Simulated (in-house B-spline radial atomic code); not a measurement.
Settings and results of a run for neutral fermium. All numbers are computed (Dirac-Kohn-Sham LDA VWN5, spherical fractional occupations; Fermi nucleus of rms radius 5.88517 fm, inside a hard spherical wall at 2.49 bohr) with an all-electron radial atomic-structure program (B-spline basis), not measured.

Command:
```bash
python run_scf.py task.json out
```
Settings (nuclear radius in fm, mass in u):
```
Z                100
configuration    [Xe] 4f14 5d10 5f12 6s2 6p5 6d1 7s2
hamiltonian      dirac
method           lda,vwn
spin_polarised   False
nucleus          fermi
rms_radius       5.88517
atomic_mass      257.09511
speed_of_light   137.035999084
wall_radius      2.49
```

Output (hartree, bohr):
```
 radial grid: 58 intervals, B-splines of order 8, outer radius 2.49 bohr

 iter        energy (Eh)    residual
    1      -34850.200761    2.29e+00
    2      -34850.817598    3.79e-01
    3      -34854.145731    7.26e-02
    4      -34854.287321    3.47e-02
    5      -34854.284596    1.87e-02
    6      -34854.290761    8.80e-03
    7      -34854.293346    8.22e-04
    8      -34854.293369    3.47e-05
    9      -34854.293369    5.95e-07

 total energy                    -34854.29337
 kinetic                           44888.9306
 electron-nucleus                 -92193.1230
 Hartree                           12996.4214
 exchange-correlation               -546.5222

 first-order corrections (not in the total)
   Gaunt                            57.2665
   retardation                      -5.9747
   frequency dependence             -1.4902
   self-energy                      49.2391
   Uehling                         -14.0902
   Wichmann-Kroll                    0.8182

 orbital      occ     eigenvalue          <r>       <r^2>       <1/r>     <1/r^2>     <1/r^3>       r_max    small
 1s1/2      2.000     -5218.1456    0.0120159 0.000205443     143.288     60349.4           -    0.006928  1.55e-01
 2s1/2      2.000     -1005.6938    0.0495099  0.00298048     36.9915       10419           -     0.04257  3.72e-02
 2p1/2      2.000      -974.3897    0.0395176  0.00200582     37.0788     3463.69           -     0.02952  3.75e-02
 2p3/2      4.000      -759.7789    0.0508974  0.00316086      25.114      869.57     48026.6     0.03956  3.05e-02
 3s1/2      2.000      -259.2672     0.129497   0.0193678     13.3117     2503.72           -      0.1208  1.29e-02
 3p1/2      2.000      -244.5471     0.120883   0.0171993     13.2503     871.064           -      0.1111  1.29e-02
 3p3/2      4.000      -194.0372     0.141239   0.0232231     10.0684     222.011     12358.2      0.1308  1.08e-02
 3d3/2      4.000      -170.7092     0.121146   0.0172299     9.97564     126.013     2219.72     0.09982  1.07e-02
 3d5/2      6.000      -160.9955     0.126996   0.0188063     9.39469     108.652     1618.96      0.1049  1.03e-02
 4s1/2      2.000       -67.9753     0.279418   0.0883393     5.71353     706.175           -      0.2678  4.84e-03
 4p1/2      2.000       -61.0945     0.276138    0.087005     5.61292     244.009           -      0.2627  4.75e-03
 4p3/2      4.000       -47.3811     0.315109    0.112812     4.51879     63.1333     3411.46      0.3001  3.95e-03
 4d3/2      4.000       -36.4661     0.308689    0.109775     4.34857     34.6345     585.959      0.2866  3.73e-03
 4d5/2      6.000       -34.0316     0.319843     0.11761     4.14286     29.9229     414.284      0.2969  3.55e-03
 5s1/2      2.000       -14.5354     0.568311    0.361554     2.59479     196.249           -      0.5445  1.68e-03
 5p1/2      2.000       -11.6841     0.585203    0.385155     2.48403     65.1666           -      0.5552  1.58e-03
 5p3/2      4.000        -8.1352     0.668838    0.502905     2.05929     16.9543     874.543      0.6303  1.27e-03
 4f5/2      6.000       -19.6314     0.302529    0.106408     3.90567     18.3963     107.458      0.2475  3.21e-03
 4f7/2      8.000       -18.9555     0.307853    0.110031     3.82864     17.5962     99.3475      0.2519  3.13e-03
 5d3/2      4.000        -3.9710     0.735151    0.615337     1.83199     8.24146     127.378      0.6681  1.04e-03
 5d5/2      6.000        -3.4544     0.764902    0.666237     1.74604     7.06307     87.8333       0.692  9.72e-04
 5f5/2      5.143         1.0260      1.03927     1.25059     1.24368     2.66037     12.0288      0.8349  5.23e-04
 5f7/2      6.857         1.0978      1.05972     1.29651     1.21413     2.51075     10.8484      0.8541  5.01e-04
 6s1/2      2.000        -1.0622      1.24018     1.69218     1.07125     38.2696           -       1.161  3.97e-04
 6p1/2      1.667        -0.1978      1.32035     1.90743    0.987807     11.6924           -       1.255  3.46e-04
 6p3/2      3.333         0.4367      1.43724     2.23878    0.881335     3.46772     165.519       1.435  3.04e-04
 6d3/2      0.400         1.7211      1.53418     2.54548    0.827726     1.99951     27.9837       1.615  2.99e-04
 6d5/2      0.600         1.8401      1.54578     2.58827    0.825195     1.89018     21.4085       1.643  3.07e-04
 7s1/2      2.000         2.9965      1.56113     2.74009    0.934842     37.3509           -       1.898  4.69e-04

 Slater integrals (Eh)
   F0(5f5/2,5f5/2)               0.865639
   F2(5f5/2,5f5/2)               0.435615
   F4(5f5/2,5f5/2)               0.285162
   F0(5f5/2,5f7/2)               0.856831
   F2(5f5/2,5f7/2)               0.431645
   F4(5f5/2,5f7/2)               0.282573
   G2(5f5/2,5f7/2)               0.430981
   G4(5f5/2,5f7/2)               0.282215
   G6(5f5/2,5f7/2)               0.207295
   F0(5f5/2,6p1/2)               0.741754
   G2(5f5/2,6p1/2)               0.258146
   F0(5f5/2,6p3/2)               0.695514
   F2(5f5/2,6p3/2)               0.315492
   G2(5f5/2,6p3/2)               0.192967
   G4(5f5/2,6p3/2)               0.149241
   F0(5f5/2,6d3/2)               0.660556
   F2(5f5/2,6d3/2)               0.280457
   G1(5f5/2,6d3/2)               0.153131
   G3(5f5/2,6d3/2)               0.131899
   F0(5f5/2,6d5/2)               0.657010
   F2(5f5/2,6d5/2)               0.275924
   F4(5f5/2,6d5/2)               0.162939
   G1(5f5/2,6d5/2)               0.139630
   G3(5f5/2,6d5/2)               0.124791
   (list cut)
```

Time taken, with all properties: 0.88 s on 1 thread of Arm Neoverse V2, with other jobs on the host.

For the Dirac Hamiltonian the kinetic term is c α·p + (β - 1)c².
